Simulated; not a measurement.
The structure below was handed to an optimiser as a first guess. Ge4, start arrangement: zigzag chain.

```xyz
4

Ge    -0.5937     0.0000    -3.0992
Ge     0.5937     0.0000    -1.0331
Ge    -0.5937     0.0000     1.0331
Ge     0.5937     0.0000     3.0992
```
Charge 0, spin multiplicity 1.

Problem. Where does a relaxation with PBE-D3(BJ)/def2-TZVP, restricted take it?

Solution. After 11 energy evaluations the energy has fallen by 283.3 kJ/mol and the atoms rearrange to a network that is planar, 5 bonds (2 Ge with 2 neighbours, 2 Ge with 3 neighbours). Against the start: Newly counted as bonds: Ge1–Ge3 (4.13 → 2.47 Å), Ge2–Ge4 (4.13 → 2.47 Å). The end point (D2h): minimum.

Final geometry:
Bond lengths (Å): Ge1–Ge2 2.472, Ge1–Ge3 2.472, Ge2–Ge3 2.601, Ge2–Ge4 2.472, Ge3–Ge4 2.472; angles (°): Ge2–Ge1–Ge3 63.5, Ge1–Ge2–Ge3 58.3, Ge1–Ge2–Ge4 116.5, Ge3–Ge2–Ge4 58.3, Ge1–Ge3–Ge2 58.3, Ge1–Ge3–Ge4 116.5, Ge2–Ge3–Ge4 58.3, Ge2–Ge4–Ge3 63.5.

The multiplicity was held at 1; other spin states were not compared, and one may lie lower. Bonds are judged by distance (1.2 times the sum of covalent radii, 1.32 for bridging hydrogen, 1.5 where pieces are held stiffly; atoms across a flat four-ring of two O, N, S or halogen bridges, and doubly bridged s-block atoms, are not joined).
